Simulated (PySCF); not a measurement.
Isomers of C3H9BO and their computed core-level spectra.

Computed with PySCF, delta-SCF UKS SCAN, pcX-2 on the ionised atom, pcseg-1 elsewhere, spin-free X2C. Geometries: PBE0-D3(BJ)/def2-SVP; isolated species, one conformer each.

Line lists (1s up to Mg, 2p3/2 beyond; areas count atoms within a level, one atom standing for each set equivalent by bonding):
1. B 1s: 196.51 eV; C 1s: 290.89 (area 1), 290.94 (area 1), 292.34 (area 1) eV; O 1s: 538.88 eV
2. B 1s: 196.16 eV; C 1s: 290.15 (area 1), 290.54 (area 1), 292.50 (area 1) eV; O 1s: 538.69 eV
3. B 1s: 196.21 eV; C 1s: 289.80 (area 1), 290.18 (area 1), 290.49 (area 1) eV; O 1s: 538.94 eV

Structures:
A. `CCB(C)O`
B. `CCBOC`
C. `BOCCC`

Q: Which list belongs to which compound?

A: 
- 1 = C: another candidate has the same counts of sites, so positions decide. B 1s: 196.51 three-coordinate boron; C 1s: 290.89 chain CH2 carbon, 290.94 methyl carbon, 292.34 sp3 carbon bound to oxygen; O 1s: 538.88 boron-bound oxygen.
- 2 = B: another candidate has the same counts of sites, so positions decide. B 1s: 196.16 three-coordinate boron; C 1s: 290.15 sp3 carbon bound to boron, 290.54 methyl carbon, 292.50 methoxy carbon; O 1s: 538.69 boron-bound oxygen.
- 3 = A: another candidate has the same counts of sites, so positions decide. B 1s: 196.21 three-coordinate boron; C 1s: 289.80 sp3 carbon bound to boron, 290.18 sp3 carbon bound to boron, 290.49 methyl carbon; O 1s: 538.94 boron-bound oxygen.

Timing: 3 timed runs behind this (inputs of 14 atoms) took 26 to 58 s of wall time each, on one thread of various Arm Neoverse processors. The hosts were shared, so the times are rough.
